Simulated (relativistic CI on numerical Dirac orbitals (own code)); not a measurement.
Radial Dirac CI calculation of P XI.

Command:

```sh
python run_levels.py task.json out
```

Input:

```
atom P  Z=15  charge=10  electrons=5
nucleus A=31  rms_radius_fm=3.1889
hamiltonian dirac-coulomb  breit=on  qed=on  c_scale=1
orbitals kli  potential=per-configuration
slater_scale 1
correlation none
mixing on
grid step=0.0125 r_max=9.3
scf mixing=0.2 start=thomas-fermi max_iterations=150 tolerance=2e-08 node_fill=0.05
configurations
  [He] 2s2 2p
  [He] 2s 2p2
  [He] 2p3
  [He] 2p2 3s
  [He] 2p2 3p
end
```

Output:

```
SCF 1: [He] 2s2 2p
 iter      energy (Ha)   residual   last orbital (Ha)
    1      -275.328138   1.86e+00    -15.19168
    2      -275.942691   1.45e+00    -15.66532
    3      -276.893125   1.22e-02    -17.64898
    4      -276.892686   3.11e-02    -17.62981
    5      -276.893673   5.72e-04    -17.60714
    6      -276.893674   4.74e-04    -17.60708
    7      -276.893680   4.03e-06    -17.60649
    8      -276.893680   3.57e-06    -17.60648
    9      -276.893680   2.14e-08    -17.60647
   10      -276.893680   3.58e-08    -17.60647
   11      -276.893680   8.10e-11    -17.60647
SCF 2: [He] 2s 2p2
 iter      energy (Ha)   residual   last orbital (Ha)
    1      -273.948457   1.81e+00    -15.19168
    2      -274.626790   1.41e+00    -15.62067
    3      -275.683949   2.05e-02    -17.37215
    4      -275.684360   9.52e-03    -17.36039
    5      -275.684704   2.53e-04    -17.31956
    6      -275.684707   3.74e-05    -17.31955
    7      -275.684708   2.60e-06    -17.31939
    8      -275.684708   9.43e-08    -17.31938
    9      -275.684708   1.38e-09    -17.31938
SCF 3: [He] 2p3
 iter      energy (Ha)   residual   last orbital (Ha)
    1      -272.230825   1.76e+00    -15.19168
    2      -272.958078   1.37e+00    -15.57567
    3      -274.095659   2.15e-02    -17.12497
    4      -274.096760   5.08e-03    -17.06597
    5      -274.096891   2.54e-04    -17.04281
    6      -274.096894   1.29e-05    -17.04282
    7      -274.096894   2.87e-07    -17.04283
    8      -274.096894   2.32e-08    -17.04283
      ... 9 steps not shown
SCF 5: [He] 2p2 3p
 iter      energy (Ha)   residual   last orbital (Ha)
    1      -262.403589   1.86e+00     -6.74681
    2      -263.123510   1.44e+00     -6.84521
    3      -264.274610   2.50e-02     -7.21051
    4      -264.275577   9.32e-03     -7.20515
    5      -264.275456   2.35e-04     -7.20031
    6      -264.275470   6.72e-06     -7.20006
    7      -264.275469   8.01e-07     -7.20007
    8      -264.275469   5.32e-09     -7.20007
orbital energies (Ha): 1s -93.2858  2s -18.9240  2p1/2 -17.6578  2p3/2 -17.6065
configuration averages (Ha): Dirac-Coulomb, Breit, QED
  2s2 2p                        -276.893680    0.053234    0.046827
  2s 2p2                        -275.684708    0.053509    0.044572
  2p3                           -274.096894    0.054213    0.042329
  2p2 3s                        -264.645789    0.051031    0.042935
  2p2 3p                        -264.275469    0.051151    0.042375
levels: no., configuration, term, J, E (cm-1), weight
   1 2s2 2p                 2P*  1/2              0.0  0.97
   2 2s2 2p                 2P*  3/2           9664.0  0.97
   3 2s 2p2                 4P   1/2         171263.4  1.00
   4 2s 2p2                 4P   3/2         174723.5  1.00
   5 2s 2p2                 4P   5/2         179658.1  1.00
   6 2s 2p2                 2D   3/2         322777.6  1.00
   7 2s 2p2                 2D   5/2         322832.6  1.00
   8 2s 2p2                 2S   1/2         408462.4  0.97
   9 2s 2p2                 2P   1/2         439185.5  0.97
  10 2s 2p2                 2P   3/2         444718.4  1.00
  11 2p3                    4S*  3/2         556656.9  1.00
  12 2p3                    2D*  3/2         641864.9  0.99
  13 2p3                    2D*  5/2         642014.2  1.00
  14 2p3                    2P*  1/2         721907.4  0.97
lowest total energy -276.927281 Ha
end: converged
```

Against the reference input this run has: SCF mixing 0.2, start potential thomas-fermi. The reference run ends at -276.927281 Ha with Breit and QED terms. The change (SCF mixing 0.2, start potential thomas-fermi) leaves the energy and the levels as they were.
